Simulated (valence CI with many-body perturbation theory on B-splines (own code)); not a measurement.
Fl¹⁰⁰⁺: calculated level list

Level of theory: configuration interaction combined with many-body perturbation theory (CI+MBPT): four valence electrons over a frozen Dirac-Fock core [Ne], a basis of 11 s, 11 p, 10 d, 8 f, 5 g, 2 h functions for each j, with the one-electron correlation potential Σ1 (screened to all orders), the two-electron term Σ2, the three-electron term Σ3, Breit, model QED; selected single and double excitations, second order for the rest, scaled by the run's own slope (own B-spline code, finite nucleus).

No measured spectrum was set against this ion. As an estimate, large intervals hold to a few tenths of a per cent, small ones and those within an open d or f shell to about a per cent. Among the levels kept, up to 1000 cm⁻¹ of a level comes from second order outside the variational space, and about a tenth of that is noise between levels of different J, which matters for small intervals. The start configuration was taken from a lighter ion of the sequence.

Levels 136 to 180 of 195, with energies above the lowest level, (3s^2 3p1/2^2) J=0. "Leading %" is the weight of the configuration and term that name the level; weights of strongly mixed levels are sums over their largest components and can fall short. In the jj column 3d3/2^4 stands for four electrons in 3d with j = 3/2. Lifetimes count E1, E2, E3, M1 and M2 decay at the calculated energies, and are blank where another channel may lead or the interval is too uncertain; long ones can be off by a factor of two.

```csv
No.,Configuration,Term,J,E (eV),Leading %,Leading jj,g,Lifetime
136,3s.3p2.3d,3D,1,10750,61,3s 3p3/2^2 3d3/2 (96 %),0.590,2.96 fs
137,3s.3p2.3d,3F,3,10772,32,3s 3p3/2^2 3d3/2 (100 %),0.977,2.01 fs
138,3s.3p2.3d,3D,2,10773,47,3s 3p3/2^2 3d3/2 (98 %),1.073,2.82 fs
139,3s.3p2.3d,3P,0,10778,78,3s 3p3/2^2 3d3/2 (99 %),,1.95 fs
140,3s.3p2.3d,3D,1,10794,36,3s 3p3/2^2 3d3/2 (84 %),1.042,1.63 fs
141,3s.3p2.3d,3F,2,10802,25,3s 3p3/2^2 3d3/2 (74 %),1.032,1.42 fs
142,3s2.3p.4p,3P,1,10944,50,3s^2 3p1/2 4p3/2 (100 %),1.490,8.33 fs
143,3s2.3p.4p,3D,2,10945,51,3s^2 3p1/2 4p3/2 (100 %),1.139,8.31 fs
144,3p3.3d,3F°,2,11014,38,3p1/2 3p3/2^2 3d3/2 (82 %),0.994,4.36 fs
145,3p3.3d,5D°,1,11023,40,3p1/2 3p3/2^2 3d3/2 (89 %),1.012,3.77 fs
146,3p3.3d,5D°,0,11031,48,3p1/2 3p3/2^2 3d3/2 (88 %),,4.01 fs
147,3p3.3d,3F°,3,11039,32,3p1/2 3p3/2^2 3d3/2 (94 %),1.018,3.31 fs
148,3p3.3d,3G°,4,11040,43,3p1/2 3p3/2^2 3d3/2 (85 %),1.026,3.81 fs
149,3p3.3d,5D°,2,11067,19,3p1/2 3p3/2^2 3d3/2 (56 %),1.156,3.21 fs
150,3s.3p.3d2,5D°,1,11069,24,3s 3p3/2 3d3/2^2 (65 %),1.156,3.11 fs
151,3p3.3d,3F°,2,11077,57,3p1/2 3p3/2^2 3d3/2 (83 %),0.785,3.35 fs
152,3p3.3d,3D°,3,11078,14,3p1/2 3p3/2^2 3d3/2 (52 %),1.128,3.74 fs
153,3s.3p.3d2,5D°,0,11098,63,3s 3p3/2 3d3/2^2 (88 %),,2.48 fs
154,3s2.3p.4d,3F°,2,11098,74,3s^2 3p1/2 4d3/2 (100 %),0.738,5.37 fs
155,3s2.3p.4d,3D°,1,11105,50,3s^2 3p1/2 4d3/2 (100 %),0.821,1.56 fs
156,3s.3p.3d2,5G°,3,11109,15,3s 3p3/2 3d3/2^2 (72 %),1.032,2.33 fs
157,3p3.3d,3D°,1,11115,14,3p1/2 3p3/2^2 3d3/2 (64 %),1.026,2.75 fs
158,3s.3p.3d2,3G°,4,11115,27,3s 3p3/2 3d3/2^2 (85 %),1.110,2.69 fs
159,3s.3p.3d2,5F°,2,11120,15,3s 3p3/2 3d3/2^2 (65 %),1.146,2.54 fs
160,3p3.3d,3D°,1,11134,17,3p1/2 3p3/2^2 3d3/2 (67 %),1.105,1.95 fs
161,3s.3p.3d2,3P°,2,11162,26,3s 3p3/2 3d3/2^2 (72 %),1.404,2.07 fs
162,3s.3p.3d2,3F°,2,11181,34,3s 3p3/2 3d3/2^2 (84 %),0.895,1.53 fs
163,3s.3p.3d2,3D°,1,11181,25,3s 3p3/2 3d3/2^2 (78 %),0.810,1.61 fs
164,3s.3p.3d2,3G°,3,11189,30,3s 3p3/2 3d3/2^2 (74 %),0.977,1.45 fs
165,3s.3p.3d2,3P°,1,11238,19,3s 3p3/2 3d3/2^2 (77 %),1.050,1.38 fs
166,3s.3p2.3d,5F,5,11239,65,3s 3p3/2^2 3d5/2 (100 %),1.295,17.7 fs
167,3s.3p2.3d,3F,4,11246,49,3s 3p3/2^2 3d5/2 (100 %),1.303,14.9 fs
168,3s.3p2.4p,3P°,2,11272,37,3s 3p1/2^2 4p3/2 (95 %),1.467,6.55 fs
169,3s.3p2.4p,3D°,1,11285,29,3s 3p1/2^2 4p3/2 (100 %),1.149,5.42 fs
170,3s.3p2.3d,3P,0,11289,71,3s 3p3/2^2 3d5/2 (99 %),,15.5 fs
171,3s.3p2.3d,3P,1,11299,45,3s 3p3/2^2 3d5/2 (99 %),1.461,8.18 fs
172,3s.3p2.3d,3D,3,11301,40,3s 3p3/2^2 3d5/2 (100 %),1.226,10.1 fs
173,3s.3p2.3d,3P,2,11328,35,3s 3p3/2^2 3d5/2 (99 %),1.318,12.2 fs
174,3s.3p2.3d,3D,3,11329,73,3s 3p3/2^2 3d5/2 (100 %),1.275,4.79 fs
175,3s.3p2.3d,3F,4,11338,59,3s 3p3/2^2 3d5/2 (100 %),1.156,2.83 fs
176,3s.3p2.3d,3D,3,11351,50,3s 3p3/2^2 3d5/2 (100 %),1.243,3.32 fs
177,3s2.3p.4d,3F°,3,11352,44,3s^2 3p1/2 4d5/2 (100 %),1.087,1.37 fs
178,3s2.3p.4d,3P°,2,11356,45,3s^2 3p1/2 4d5/2 (95 %),1.288,1.42 fs
179,3s.3p2.3d,1D,2,11357,44,3s 3p3/2^2 3d5/2 (99 %),1.054,5.24 fs
180,3s.3p2.3d,1P,1,11376,35,3s 3p3/2^2 3d5/2 (99 %),1.016,3.15 fs
```

Run time: the run behind this took 1.9 min (wall time) on one thread of Arm Neoverse V2. The host was shared, so the time is rough.
